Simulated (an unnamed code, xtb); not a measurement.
One start relaxed at several levels (xtb for GFN2-xTB, else the unnamed code in def2-SVP; the unnamed code runs restricted): Ge(Et)4, ligands placed rigidly round Ge3: seesaw.

```xyz
29

C      2.4533     0.8077     1.8362
C      0.9802     0.9233     1.4706
Ge     0.3566    -0.3984     0.0793
C     -0.2647    -1.7154    -1.3069
C      0.8768    -2.2788    -2.1403
C      0.2500     1.0883    -1.2853
C     -1.1645     1.4556    -1.7092
C     -1.2431    -0.8378     1.2138
C     -1.7998     0.3705     1.9525
H      2.6857    -0.1940     2.1894
H      3.0821     1.0184     0.9734
H      2.7077     1.5144     2.6250
H      0.3742     0.7780     2.3650
H      0.7760     1.9316     1.1122
H     -0.9921    -1.2347    -1.9606
H     -0.7840    -2.5301    -0.8000
H      1.3638    -1.4890    -2.7084
H      1.6250    -2.7446    -1.5021
H      0.5126    -3.0281    -2.8423
H      0.7399     1.9695    -0.8706
H      0.8244     0.7883    -2.1624
H     -1.7495     1.7823    -0.8519
H     -1.1494     2.2639    -2.4393
H     -1.6650     0.6013    -2.1599
H     -2.0162    -1.2674     0.5755
H     -0.9610    -1.6095     1.9305
H     -1.0399     0.8087     2.5961
H     -2.1265     1.1334     1.2486
H     -2.6526     0.0924     2.5710
```
Charge 0, spin multiplicity 1.

Bonds are judged by distance (1.2 times the sum of covalent radii, 1.32 for bridging hydrogen, 1.5 where pieces are held stiffly; atoms across a flat four-ring of two O, N, S or halogen bridges, and doubly bridged s-block atoms, are not joined).

```tsv
level	first stationary point	lowering from it (kcal/mol)	final structure	point group	C–C bonds (Å)	C–Ge bonds (Å)	C–H bonds (Å)	lowest mode (cm⁻¹)	rough cost (core-s, shared machine)
GFN2-xTB	minimum	0.0	same bonds, tetrahedral	C1	1.521 to 1.522	2.009 to 2.014	1.087 to 1.091	39	-
PBE	very flat minimum (lowest mode 18 cm⁻¹; its symmetry is not resolved)	0.0	same bonds, tetrahedral	C1	1.533	1.991 to 1.992	1.110 to 1.112	18	2000
PBE0	minimum	0.0	same bonds, tetrahedral	C1	?	?	?	25	7000
```

Estimate the withheld PBE0 entries.


- PBE0, C–C bonds (Å): 1.524 to 1.525
- PBE0, C–Ge bonds (Å): 1.973 to 1.975
- PBE0, C–H bonds (Å): 1.101 to 1.104

GFN2-xTB: Another start of this set ends 0.35 kcal/mol lower at this level (tetrahedral; that end against this one: another conformation, C–C–Ge–C torsions 55/56/64° against 36/52/58/61/67°; S4).
PBE: Another start of this set ends 0.46 kcal/mol lower at this level (tetrahedral; that end against this one: another conformation or arrangement; S4).
PBE0: Another start of this set ends 0.53 kcal/mol lower at this level (tetrahedral; that end against this one: another conformation, C–C–Ge–C torsions 57/63° against 41/55/58/60/63°; S4).
